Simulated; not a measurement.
Results of a calculation; reference values are marked as such.
Orbital eigenvalues (eV) of the plutonium ion Pu+, [Rn] 5f6 7s1, of relativity; Dirac values are averaged over j with weights 2j + 1. Spin-unpolarised spherical Kohn-Sham, PBE, point nucleus unless stated (finite: rms radius 5.8948 fm), a radial shooting solver on a logarithmic mesh with Libxc functionals. A level marked "c x" has the speed of light scaled by that factor and shares open shells by 2j + 1; other Dirac levels either fill j = l - 1/2 first or share by 2j + 1.

| shell | non-rel. |
|---|---|
| 3d | -3823.8 |
| 4s | -1184.5 |
| 4p | -1051.6 |
| 4d | -803.57 |
| 4f | -459.24 |
| 5s | -259.64 |
| 5p | -207.59 |
| 5d | -116.40 |
| 6s | -40.630 |
| 6p | -26.578 |
| 5f | -13.859 |
| 7s | -7.5369 |

Give the values at the level "Dirac, 2j+1 shares, finite nucleus".

Answer. 
shell  Dirac, 2j+1 shares, finite nucleus  change of magnitude (%)
3d                                -3796.6                    -0.71
4s                                -1509.1                   +27.41
4p                                -1171.3                   +11.39
4d                                -792.87                    -1.33
4f                                -420.43                    -8.45
5s                                -341.13                   +31.39
5p                                -233.98                   +12.71
5d                                -111.58                    -4.14
6s                                -54.828                   +34.94
6p                                -29.521                   +11.07
5f                                -8.0146                   -42.17
7s                                -8.9246                   +18.41

Time and hardware: of two timed runs behind this, the shorter took 0.16 s of wall time and the longer 0.22 s, on one thread (processor not recorded).
